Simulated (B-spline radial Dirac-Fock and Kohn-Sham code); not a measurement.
Method: Dirac-Fock energy differences between relaxed states, corrected for Breit and QED terms. Computed with a radial atomic solver. Electron correlation is not included.

Q: Identify the element and charge state from the binding energies below (tabulated ground configuration; the least bound level is included).

```csv
level,binding energy (eV)
2s,10884.5
4d3/2,215.5
5s,69.82
4f5/2,13.86
4f7/2,12.42
6s,5.74
5d,4.36
```

A: Lu: Z = 71 with 71 electrons, [Xe] 4f14 5d1 6s2.

Q: An atom or ion in its tabulated ground configuration has these computed binding energies (the last is its least bound level). Which is it?

| level | binding energy (eV) |
| --- | --- |
| K | 17019.4 |
| L1 | 3647.1 |
| L2,3 | 3459.5 |

A: Rb²⁹⁺: Z = 37 with 8 electrons, [He] 2s2 2p4. The hydrogen-like estimate √(E/Ry) = 35.4 for the K level lies 1.6 below Z; the outermost level, at 3459.5 eV, fixes the charge.

Q: An atom or ion in its tabulated ground configuration has these computed binding energies (the last is its least bound level). Which is it?

```tsv
level	binding energy (eV)
2s	27258.4
2p1/2	26330.0
3p1/2	7034.3
4p1/2	2153.0
4d3/2	1491.1
5p1/2	793.1
6s	421.2
```

A: Es²⁰⁺: Z = 99 with 79 electrons, [Xe] 4f14 5d10 6s1.

Q: An atom or ion in its tabulated ground configuration has these computed binding energies (the last is its least bound level). Which is it?

```
level  binding energy (eV)
   M1               5357.3
   M3               4270.3
   N2               1461.6
   N3               1269.2
   N6                655.8
   O3                482.2
 O4,5                384.8
```

A: Ac¹⁷⁺: Z = 89 with 72 electrons, [Xe] 4f14 5d4.

Q: An atom or ion in its tabulated ground configuration has these computed binding energies (the last is its least bound level). Which is it?

```
level  binding energy (eV)
    K              38478.1
   L1               8089.6
   L3               7396.3
   M1               3146.3
 M2,3               2973.9
```

A: Cs⁴⁰⁺: Z = 55 with 15 electrons, [Ne] 3s2 3p3. The hydrogen-like estimate √(E/Ry) = 53.2 for the K level lies 1.8 below Z (screening lowers it, relativity raises it); the outermost level, at 2973.9 eV, fixes the charge.
